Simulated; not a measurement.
All-electron atom: Rn II in [Xe] 4f14 5d9.5 6s2 6p5.5 (fractional occupations, a model configuration). Calculated with a radial shooting solver on a logarithmic mesh with Libxc functionals: Dirac Kohn-Sham, PBE, spin-unpolarised, spherical densities, finite nucleus; open shells are shared between the two j in proportion to 2j + 1; Fermi nuclear charge, rms radius 5.6915 fm.

Spin-orbit splittings of the eigenvalues, e(l+1/2) - e(l-1/2), with zeta = 2 splitting/(2l+1) and mean radii in bohr:

shell  occ.  splitting (eV)  zeta (eV)  <r> j=l-1/2  <r> j=l+1/2
2p        6            2750       1834      0.05103      0.06045
3p        6           622.1      414.7       0.1532       0.1703
3d       10           130.3      52.10       0.1475       0.1526
4p        6           156.4      104.2       0.3563       0.3915
4d       10           29.14      11.66       0.3923       0.4033
4f       14           7.044      2.013       0.4042       0.4100
5p        6           32.86      21.90       0.8099       0.8929
5d      9.5           4.504      1.802        1.049        1.083
6p      5.5           4.158      2.772        2.115        2.393

Timing: the calculation behind this took 0.19 s of wall time on one thread (processor not recorded).
